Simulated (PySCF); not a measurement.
C₅H₁₁, charge +1, singlet, geometry from GFN2-xTB of the parent state (a state made from the parent by changing its charge); MP2/3-21G run with PySCF.

Here is a job for PySCF.
```python
from pyscf import gto, scf, mp

mol = gto.Mole()
mol.atom = '''
    C    -1.86322084   -0.26249423    0.81633593
    C    -0.98166494    0.83254935    0.38076256
    C    -0.16223408    0.47199011   -0.86724929
    C     0.79874315   -0.69281539   -0.62707033
    C     1.97056503   -0.32541017    0.27536823
    H    -2.04954554   -0.44739525    1.85550543
    H    -2.40029132   -0.84043383    0.08905334
    H    -1.58444871    1.72046316    0.12459824
    H    -0.32066128    1.13388378    1.19589314
    H    -0.85335877    0.20063816   -1.66841816
    H     0.40285723    1.34766018   -1.19473533
    H     0.24190779   -1.52052792   -0.18170466
    H     1.18863768   -1.02981834   -1.59067616
    H     2.65618177   -1.16518317    0.36401183
    H     2.51746774    0.52111854   -0.13539365
    H     1.62812360   -0.06332318    1.27298319
'''
mol.basis = '3-21g'
mol.charge = 1
mol.verbose = 4
mol.build()

mf = scf.RHF(mol)
mf.kernel()

pt = mp.MP2(mf)
pt.kernel()
print('E(MP2) = %.10f' % pt.e_tot)
mf.analyze()
```

**Question.** Predict the main parts of the log of this PySCF run.

**Answer.** 
```
PySCF version 2.14.0

[INPUT] verbose = 4
[INPUT] num. atoms = 16
[INPUT] num. electrons = 40
[INPUT] charge = 1
[INPUT] spin (= nelec alpha-beta = 2S) = 0
[INPUT] symmetry False subgroup None
[INPUT] Mole.unit = angstrom
[INPUT] Symbol           X                Y                Z      unit          X                Y                Z       unit  Magmom
[INPUT]  1 C     -1.863220840000  -0.262494230000   0.816335930000 AA   -3.520977097182  -0.496042203979   1.542651333342 Bohr   0.0
[INPUT]  2 C     -0.981664940000   0.832549350000   0.380762560000 AA   -1.855077882688   1.573290256685   0.719536956888 Bohr   0.0
[INPUT]  3 C     -0.162234080000   0.471990110000  -0.867249290000 AA   -0.306577979271   0.891932041403  -1.638863639824 Bohr   0.0
[INPUT]  4 C      0.798743150000  -0.692815390000  -0.627070330000 AA    1.509405797372  -1.309231341984  -1.184991184541 Bohr   0.0
[INPUT]  5 C      1.970565030000  -0.325410170000   0.275368230000 AA    3.723828217345  -0.614936099448   0.520370538106 Bohr   0.0
[INPUT]  6 H     -2.049545540000  -0.447395250000   1.855505430000 AA   -3.873079750424  -0.845454491931   3.506397085343 Bohr   0.0
[INPUT]  7 H     -2.400291320000  -0.840433830000   0.089053340000 AA   -4.535893213971  -1.588189764519   0.168286423078 Bohr   0.0
[INPUT]  8 H     -1.584448710000   1.720463160000   0.124598240000 AA   -2.994174120320   3.251204179804   0.235456549203 Bohr   0.0
[INPUT]  9 H     -0.320661280000   1.133883780000   1.195893140000 AA   -0.605961997952   2.142729801287   2.259910508846 Bohr   0.0
[INPUT] 10 H     -0.853358770000   0.200638160000  -1.668418160000 AA   -1.612614361296   0.379151172537  -3.152853383651 Bohr   0.0
[INPUT] 11 H      0.402857230000   1.347660180000  -1.194735330000 AA    0.761289832001   2.546708649182  -2.257722565042 Bohr   0.0
[INPUT] 12 H      0.241907790000  -1.520527920000  -0.181704660000 AA    0.457139470499  -2.873381333555  -0.343372042957 Bohr   0.0
[INPUT] 13 H      1.188637680000  -1.029818340000  -1.590676160000 AA    2.246199676538  -1.946074620654  -3.005942295275 Bohr   0.0
[INPUT] 14 H      2.656181770000  -1.165183170000   0.364011830000 AA    5.019456082362  -2.201877076253   0.687882664802 Bohr   0.0
[INPUT] 15 H      2.517467740000   0.521118540000  -0.135393650000 AA    4.757324556028   0.984771319033  -0.255856917505 Bohr   0.0
[INPUT] 16 H      1.628123600000  -0.063323180000   1.272983190000 AA    3.076707700941  -0.119663467537   2.405589590275 Bohr   0.0

nuclear repulsion = 182.849438598786
number of shells = 47
number of NR pGTOs = 108
number of NR cGTOs = 67
basis = 3-21g
ecp = {}

******** <class 'pyscf.scf.hf.RHF'> ********
method = RHF
initial guess = minao
damping factor = 0
level_shift factor = 0
DIIS = <class 'pyscf.scf.diis.CDIIS'>
diis_start_cycle = 1
diis_space = 8
diis_damp = 0
SCF conv_tol = 1e-09
SCF conv_tol_grad = None
SCF max_cycles = 50
direct_scf = True
direct_scf_tol = 1e-13
Set gradient conv threshold to 3.16228e-05
Initial guess from minao.
init E= -195.268421798361
  HOMO = -0.337333170552111  LUMO = -0.0931520218939679  gap/eV = 6.64451
cycle= 1 E= -194.2308597776  delta_E= 1.04  |g|= 0.533  |ddm|= 3.27
  HOMO = -0.63917453748287  LUMO = -0.337314446397082  gap/eV = 8.21403
cycle= 2 E= -194.325816588505  delta_E= -0.095  |g|= 0.178  |ddm|= 0.881
  HOMO = -0.623984376685196  LUMO = -0.220612485570153  gap/eV = 10.97631
cycle= 3 E= -194.33443029705  delta_E= -0.00861  |g|= 0.0375  |ddm|= 0.188
  HOMO = -0.625070987619653  LUMO = -0.221535532102524  gap/eV = 10.98076
cycle= 4 E= -194.335188260291  delta_E= -0.000758  |g|= 0.00726  |ddm|= 0.0798
  HOMO = -0.625037742798272  LUMO = -0.221414812730235  gap/eV = 10.98314
cycle= 5 E= -194.335241859958  delta_E= -5.36e-05  |g|= 0.00254  |ddm|= 0.0198
  HOMO = -0.624967366200029  LUMO = -0.221315062646758  gap/eV = 10.98394
cycle= 6 E= -194.335247588867  delta_E= -5.73e-06  |g|= 0.000863  |ddm|= 0.00663
  HOMO = -0.624997544349684  LUMO = -0.221225327566994  gap/eV = 10.98720
cycle= 7 E= -194.335248380408  delta_E= -7.92e-07  |g|= 0.000211  |ddm|= 0.00269
  HOMO = -0.624976726919321  LUMO = -0.2212492490992  gap/eV = 10.98598
cycle= 8 E= -194.335248425593  delta_E= -4.52e-08  |g|= 5.2e-05  |ddm|= 0.000741
  HOMO = -0.624975898604554  LUMO = -0.221253279700589  gap/eV = 10.98585
cycle= 9 E= -194.335248427968  delta_E= -2.37e-09  |g|= 2.15e-05  |ddm|= 0.000114
  HOMO = -0.62497542293543  LUMO = -0.221254969452254  gap/eV = 10.98579
cycle= 10 E= -194.33524842843  delta_E= -4.62e-10  |g|= 5.48e-06  |ddm|= 6e-05
  HOMO = -0.624975534402853  LUMO = -0.221254424666436  gap/eV = 10.98581
Extra cycle  E= -194.335248428458  delta_E= -2.83e-11  |g|= 3.04e-06  |ddm|= 7.83e-06
converged SCF energy = -194.335248428458

******** <class 'pyscf.mp.mp2.RMP2'> ********
nocc = 20, nmo = 67
E(RMP2) = -194.778335120143  E_corr = -0.443086691684731
E(SCS-RMP2) = -194.787368940002  E_corr = -0.452120511543581
E_corr(same-spin) = -0.0918271367054966
E_corr(oppo-spin) = -0.351259554979235
E(MP2) = -194.7783351201
**** SCF Summaries ****
Total Energy =                        -194.335248428458357
Nuclear Repulsion Energy =             182.849438598786122
One-electron Energy =                 -614.278368187714591
Two-electron Energy =                  237.093681160470112
Two-electron Coulomb Energy =          266.512349048846886
DFT Exchange-Correlation Energy =      -29.418667888376774
HOMO-LUMO gap [eV] =                    10.985810961460428
**** MO energy ****
MO #1   energy= -11.5608764779752  occ= 2
MO #2   energy= -11.4084301859166  occ= 2
MO #3   energy= -11.3562811868056  occ= 2
MO #4   energy= -11.3252288129897  occ= 2
MO #5   energy= -11.2923989663936  occ= 2
MO #6   energy= -1.33487560507757  occ= 2
MO #7   energy= -1.22112781766657  occ= 2
MO #8   energy= -1.13113526620753  occ= 2
MO #9   energy= -1.05426409235661  occ= 2
MO #10  energy= -0.959713703961626 occ= 2
MO #11  energy= -0.925765087731954 occ= 2
MO #12  energy= -0.840945393887022 occ= 2
MO #13  energy= -0.826709940000512 occ= 2
MO #14  energy= -0.782527859121604 occ= 2
MO #15  energy= -0.729207201156796 occ= 2
MO #16  energy= -0.711231771855863 occ= 2
MO #17  energy= -0.69946318430859  occ= 2
MO #18  energy= -0.633017668848625 occ= 2
MO #19  energy= -0.627327927374866 occ= 2
MO #20  energy= -0.624975534402853 occ= 2
MO #21  energy= -0.221254424666436 occ= 0
MO #22  energy= 0.0482616716255873 occ= 0
MO #23  energy= 0.0780766630906462 occ= 0
MO #24  energy= 0.0937978451788881 occ= 0
MO #25  energy= 0.139639177856842  occ= 0
MO #26  energy= 0.143812368239352  occ= 0
MO #27  energy= 0.161383181260598  occ= 0
MO #28  energy= 0.16677457620957   occ= 0
 ** Mulliken pop on meta-lowdin orthogonal AOs  **
 ** Mulliken pop  **
 ** Mulliken atomic charges  **
charge of    0C =      0.32726
charge of    1C =     -0.20495
charge of    2C =     -0.14559
charge of    3C =     -0.15026
charge of    4C =     -0.26772
charge of    5H =      0.19621
charge of    6H =      0.19325
charge of    7H =      0.19810
charge of    8H =      0.14969
charge of    9H =      0.10232
charge of   10H =      0.12535
charge of   11H =      0.06079
charge of   12H =      0.11742
charge of   13H =      0.11598
charge of   14H =      0.10425
charge of   15H =      0.07790

WARN: System has nonzero charge 1; the dipole moment is origin-dependent.
Location of origin: [0. 0. 0.]

Dipole moment(X, Y, Z, Debye): -6.49517,  0.01554,  2.40530
```
